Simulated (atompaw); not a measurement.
**Lr (Z = 103): PAW (atompaw) pseudisation with PBE, scalar-relativistic reference atom.**

- Element: Lr
- Generator: atompaw 4.2.0.5
- Type: PAW
- Functional: PBE
- Relativity: scalar-relativistic
- Frozen core: [Xe] 4f14 5d10
- Valence charge: 25
- Reference configuration: 5f14 6s2 6p6 6d0 7s2 7p1
- Partial waves: 6s (bound): rc 1.75 bohr; 7s (bound): rc 1.65 bohr; 6p (bound): rc 1.90 bohr; 7p (bound): rc 2.20 bohr; 6d (bound, empty): rc 2.20 bohr; 6d channel at 0.7 Ry: rc 2.20 bohr; 5f (bound): rc 0.90 bohr; 5f channel at -0.65 Ry: rc 0.90 bohr
- Local potential: bessel scheme, radius 1.75 bohr
- Core correction: smooth core density matched at 1.90 bohr
- Augmentation charge: besselshape compensation charge, radius 1.75 bohr; PAW radius 2.20 bohr; waves and projectors: custom polynom gramschmidtortho

Poles of the logarithmic derivatives, all-electron (AE) and pseudo (PS). s: poles at -5.2 (AE) and -5.2 (PS) Ry. p: poles at -1.6 (AE) and -1.6 (PS) Ry. d: poles at 2.3 (AE) and 2.3 (PS) Ry. f: poles at -0.9 (AE) and -0.9 (PS) Ry. Test radius 2.20 bohr.

* Cutoffs needed: 230 Ry and over 300 Ry (the cutoffs (Ry, on a coarse ladder) from which the occupation-weighted sum of valence levels, in a spherical-Bessel basis at the reference potential, stays within 10 and 1 mRy of its value at 400 Ry)
* Ghost test: no extra level below or beside the all-electron valence levels (s, p, d, f tested) (spherical-Bessel basis up to 400 Ry, 20 bohr box)
* Lowest eigenvalue of the overlap operator: 0.15 (s channel)
* Overlap eigenvalues printed by atompaw (projector basis): 0.0473, 0.163, 0.707, 1.11, 2.58, 8.1, 22.3, 707
* Share of each valence orbital outside the PAW sphere: 6s 1 %, 7s 86 %, 6p 10 %, 7p 97 %, 6d 64 %, 5f 2 %

The atompaw run behind this took 8 s (wall time) on one thread (processor not recorded).
